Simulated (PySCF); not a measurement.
Task: What does the PBE0-D3(BJ)/def2-SVP structure of `[O+]#[C-]->[Re+]1234(<-[PH3])(<-[C-]#[O+])<-[cH]5[cH]->1[cH]->2[cH-]->3[cH]->45` (ReCp(CO)2(PH3)) look like in three dimensions? (Singlet state.)

Result: 
```xyz
19
C7H8O2PRe angstrom
Re     0.1299    0.3122   -0.3386
C      0.8373   -0.9237    1.4964
C     -0.5872   -0.9993    1.4435
C     -1.1223    0.3044    1.6209
C     -0.0194    1.2108    1.7595
C      1.1832    0.4522    1.6826
H      1.5310   -1.7596    1.4339
H     -1.1689   -1.9121    1.3179
H     -2.1782    0.5662    1.6553
H     -0.0886    2.2832    1.9320
H      2.1928    0.8484    1.7785
C      1.7010    0.5982   -1.3796
O      2.6894    0.7728   -1.9578
C     -0.7268    1.7375   -1.2722
O     -1.2645    2.6320   -1.7743
P     -0.6198   -1.1818   -1.9613
H     -0.0980   -2.5079   -1.9899
H     -0.4563   -0.8959   -3.3448
H     -1.9976   -1.5442   -2.0175
```

Any rigid rotation of these coordinates is as good. Atoms count from 1 in this order. Re1 (rhenium bonded to 7 C and P) has angles from 35.6° to 157.1°. The 7 C–Re bonds span 1.906 Å (Re1–C12) to 2.326 Å (Re1–C3), a spread of 0.420 Å. P16 (phosphorus bonded to Re and 3 H) has angles from 96.7° to 120.8°.

Bonds between heavy atoms (Å): Re1–C2 2.323, Re1–C3 2.326, Re1–C4 2.325, Re1–C5 2.287, Re1–C6 2.283, Re1–C12 1.906, Re1–C14 1.907, Re1–P16 2.330, C2–C3 1.428, C2–C6 1.431, C3–C4 1.420, C4–C5 1.434, C5–C6 1.424, C12–O13 1.158, C14–O15 1.158.

Level of theory: PBE0-D3(BJ)/def2-SVP geometry optimisation, gas phase, def2 core potentials past Kr in PySCF 2.14.0.

Point group: near Cs, missed by 0.34 Å at most; the miss may be what the optimiser left on a soft mode. PBE0-D3(BJ)/def2-SVP frequencies: not computed here. Torsions: Re1–C2–C3–Re1 0°, Re1–C2–C6–Re1 0°, Re1–C3–C4–Re1 0°, Re1–C4–C5–Re1 0°, Re1–C5–C6–Re1 0°.

On one thread of an Arm Neoverse V2 (shared host), this took 10 min wall and 1.4 GiB of memory at its peak. That covers the optimisation of the geometry.
